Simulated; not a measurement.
Bk, 97 electrons, occupied as [Rn] 5f9 7s2.

Method: Dirac Kohn-Sham, PBE, spin-unpolarised, spherical densities, finite nucleus; open shells fill j = l - 1/2 first; Fermi nuclear charge, rms radius 5.82 fm (estimated from 0.836 A^(1/3) + 0.57 fm); computed with a radial shooting solver on a logarithmic mesh with Libxc functionals.

Energy parts (eV):
total: -876184.76
kinetic: 1104760.37
electron-nucleus: -2291060.46
Hartree: 324503.57
exchange-correlation: -14388.25

Orbitals (lengths in bohr, moments of r in powers of bohr; r(max) is where P^2 peaks):
orbital  occ.  eigenvalue (eV)   <1/r>    r(max)  small-component weight
1s1/2       2        -131698.2   135.0  0.007361                1.44e-01
2s1/2       2        -25103.40   34.58   0.04472                3.44e-02
2p1/2       2        -24283.80   34.60   0.03138                3.46e-02
2p3/2       4        -19287.71   24.24   0.04098                2.86e-02
3s1/2       2        -6442.159   12.50    0.1266                1.19e-02
3p1/2       2        -6060.723   12.43    0.1167                1.19e-02
3p3/2       4        -4893.645   9.677    0.1356                1.01e-02
3d3/2       4        -4288.482   9.581    0.1038                9.99e-03
3d5/2       6        -4059.130   9.059    0.1088                9.56e-03
4s1/2       2        -1689.922   5.367    0.2809                4.41e-03
4p1/2       2        -1513.663   5.261    0.2762                4.31e-03
4p3/2       4        -1201.330   4.319    0.3123                3.62e-03
4d3/2       4        -921.0661   4.144    0.2993                3.41e-03
4d5/2       6        -864.7230   3.960    0.3094                3.25e-03
4f5/2       6        -495.5926   3.713    0.2599                2.91e-03
4f7/2       8        -480.2643   3.644    0.2643                2.84e-03
5s1/2       2        -382.2643   2.419    0.5757                1.49e-03
5p1/2       2        -310.8382   2.309    0.5888                1.39e-03
5p3/2       4        -232.3620   1.951    0.6617                1.14e-03
5d3/2       4        -127.4443   1.730    0.7053                9.30e-04
5d5/2       6        -115.7688   1.658    0.7285                8.75e-04
5f5/2       6          -4.0692   1.107    0.8903                4.25e-04
5f7/2       3          -2.6284   1.066    0.9093                3.99e-04
6s1/2       2         -53.8034   1.006     1.216                3.57e-04
6p1/2       2         -32.9366  0.8881     1.321                2.82e-04
6p3/2       4         -20.8954  0.7290     1.535                1.99e-04
7s1/2       2          -3.9370  0.3133     3.348                3.46e-05

The highest occupied level is 5f7/2 at -2.628 eV. The electron density at the nucleus is 9.453e+06 e/bohr^3. For comparison, the ionisation energy in NIST's Atomic Spectra Database is 6.198 eV (measured). In exact Kohn-Sham theory the highest level is minus the ionisation energy, but local and semilocal functionals leave it too shallow, through self-interaction and a potential that decays too fast; potentials with the right tail come closer. Summed over all electrons, <r^2> = 92.91 bohr^2, which gives a Langevin (diamagnetic) susceptibility term of -73.6 x 10^-6 cm^3/mol. The density falls to 0.001 e/bohr^3 at r = 5.12 bohr.

Beside tabulated values, note that spin-unpolarised runs miss the spin-polarisation part of the exchange energy of open shells.

Timing: the calculation behind this took 0.28 s on one thread (processor not recorded).
